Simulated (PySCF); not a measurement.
# Structure from NMR data

The spectra below were simulated for a compound C$_{7}$H$_{13}$NSi.

1H NMR (400 MHz, computed): δ 2.58 (s, 6H), 1.93 (s, 3H), 0.71 (m, 2H), 0.50 (m, 2H).

13C{1H} NMR (computed): δ 112.8 (C), 82.2 (C), 41.9 (CH3), 6.0 (CH3), 2.8 (CH2).

[PySCF 2.14: shielding tensors at PBE0/pcSseg-1 (GIAO); geometry: PBE0-D3(BJ)/def2-SVP; one computed conformer; one averaged value for each set of equivalent atoms; non-relativistic Hamiltonian; gas phase]

δ = σ(ref) − σ, references computed at the same level: 1H, 13C against TMS.

Problem. Which of these isomers gave the spectra?
A. C=C(C)/C=N\[SiH2]C(=C)C
B. CC#C[Si]1(N(C)C)CC1
C. CCc1cc(C)n([SiH3])c1
D. C=C([SiH2]/N=C\C)C1CC1
E. C=C1CC/C1=C\C[SiH2]N
F. C=C([SiH2]/N=C/C)C1CC1

Solution. B. 

Rings plus π bonds: 3 (1 ring in the answer). 5 carbon signals for 7 carbons: some carbons are equivalent by symmetry or fast rotation. Carbon types of the structure: 2 × C, 2 × CH2, 3 × CH3, which accounts for all hydrogens. δC 112.8, 82.2: alkyne carbon. δC 41.9: methyl carbon bonded to N; deshielded by the electronegative neighbour. δC 6.0: propargylic methyl carbon; aliphatic region, no heteroatom directly attached. δC 2.8: three-membered-ring carbon; carbons of three-membered rings are unusually shielded. δH 2.58: hydrogen on a methyl carbon bonded to N; its carbon carries N, which withdraws density.

The others: C=C([SiH2]/N=C/C)C1CC1 would give 6 carbon signals, not 5; CCc1cc(C)n([SiH3])c1 would give 7 carbon signals, not 5; C=C(C)/C=N\[SiH2]C(=C)C would give 7 carbon signals, not 5; C=C1CC/C1=C\C[SiH2]N would give 7 carbon signals, not 5; C=C([SiH2]/N=C\C)C1CC1 would give 6 carbon signals, not 5.

Shifts are as computed. Against solution values, carbons near 30 ppm lie about +2 ppm off and those near 130 ppm about +5 ppm. Of 1211 compounds with measured shifts, 218 miss one by over three times the rms of a fit or turn the order of signals round; such compounds aren't used in these exercises. Multiplicities follow the n + 1 count of equivalent neighbours, as no J values were calculated; m marks all less simple cases, F and P coupling included.

Time and hardware: 6 timed runs behind this (PBE0/pcSseg-1 NMR shielding; inputs of 22 atoms) took 35 to 83 s of wall time each (median 59 s), on one thread of various Arm Neoverse and Intel Xeon processors. The hosts were shared with other jobs, which can slow a run.
